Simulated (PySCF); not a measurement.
Static response to an electric field

C5H7FSi.
Numbering: `[CH:1]#[C:2][Si@@H:3]1[CH2:4][CH2:5][C@@H:6]1[F:7]` (hydrogens: H8 on C1; H9 on Si3; H10, H11 on C4; H12, H13 on C5; H14 on C6)

Geometry (GFN2-xTB, Å), atoms numbered from 1 in this order:
```
atom  x, y, z in Å
C1     3.2042   -0.1054    0.5806
C2     2.0430   -0.1330    0.8931
Si3    0.2534   -0.1585    1.3358
C4    -0.8356   -1.1726    0.1274
C5    -1.2787    0.1060   -0.6139
C6    -0.7985    1.1664    0.3895
F7    -0.1439    2.2269   -0.2142
H8     4.2209   -0.0828    0.3106
H9     0.0515   -0.2683    2.7802
H10   -0.3456   -1.9007   -0.5142
H11   -1.6757   -1.6738    0.6051
H12   -2.3455    0.1503   -0.8313
H13   -0.7317    0.2278   -1.5479
H14   -1.6185    1.6171    0.9571
```

Level: wB97X-D/def2-SVPD (PySCF), static field, nuclei fixed, core orbitals frozen in the response. The polarisability tensor in these axes (au):

```
x   100.29  -0.28   2.95
y    -0.28  70.06  -1.15
z     2.95  -1.15  72.98
```

**Question.** Diagonalise the tensor; give its mean and Δα, where Δα² is half the sum of the squared differences of the eigenvalues.

**Answer.** Principal values 69.64, 73.07 and 100.61 au; mean 81.11 au = 12.02 Å³ = 13.37 × 10⁻⁴⁰ C²·m²/J; Δα = 29.40 au (36 % of the mean).

**Question.** What is the dipole moment, and where does it point?

**Answer.** (-0.42, -1.70, 0.46) D, 1.81 D in size, pointing from the negative to the positive side. Measured along this direction, the outermost atoms are F7 at the negative end and H11 at the positive end.

**Question.** Along which axes do the principal values lie, and how far do the nuclei extend along each?

**Answer.** Largest value along (0.99, -0.01, 0.11), where the nuclei span 6.65 Å; middle along (-0.10, -0.35, 0.93), 4.13 Å; least along (-0.02, 0.94, 0.35), 3.97 Å. The response follows the extents in order.

**Question.** Rayleigh depolarisation ratio (linearly polarised light, static tensor)?

**Answer.** ρ = 3Δα²/(45ᾱ² + 4Δα²) = 2593.6/(296026 + 3458.2) = 0.00866.

**Question.** What molar refraction does this α imply?

**Answer.** Lorentz–Lorenz: R = (4π/3)N_A α = 2.5225 cm³/(mol·Å³) × 12.02 Å³ = 30.3 cm³/mol, in the limit of long wavelengths.

Geometry: GFN2-xTB, one conformer, isolated molecule.

The run behind these numbers computed excited states as well. Time: 60 s wall; peak memory 0.86 GiB. Hardware: one thread, Arm Neoverse N1 (aarch64), shared host.
